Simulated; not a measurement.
Coulomb parameter of the 5f shell of the plutonium ion Pu3+ in the model configuration [Rn] 5f3.5 6d1.5, as a second difference U = [E(n + 0.5) + E(n - 0.5) - 2 E(n)] / (0.5)^2 with all orbitals relaxed. "Bare": the charge of the atom changes with n. "Screened": the 6d shell takes up the change at fixed total charge, which measures U(5f,5f) + U(6d,6d) - 2 U(5f,6d). Method: scalar-relativistic Kohn-Sham, PBE, spin-unpolarised, spherical densities, finite nucleus; Fermi nuclear charge, rms radius 5.8948 fm; computed with a radial shooting solver on a logarithmic mesh with Libxc functionals.

| case | configuration | E - E(n) (eV) |
|---|---|---|
| start | [Rn] 5f3.5 6d1.5 | 0.000 |
| bare +0.5 | [Rn] 5f4 6d1.5 | -15.351 |
| bare -0.5 | [Rn] 5f3 6d1.5 | 19.000 |
| screened +0.5 | [Rn] 5f4 6d1 | -4.339 |
| screened -0.5 | [Rn] 5f3 6d2 | 4.992 |

U(bare) = 14.595 eV, U(screened by 6d) = 2.610 eV, against the Slater integral F0(5f,5f) = 20.204 eV with frozen orbitals.

Timing: 5 timed runs behind this took 0.2 to 0.22 s of wall time each (median 0.2 s), on one thread (processor not recorded).
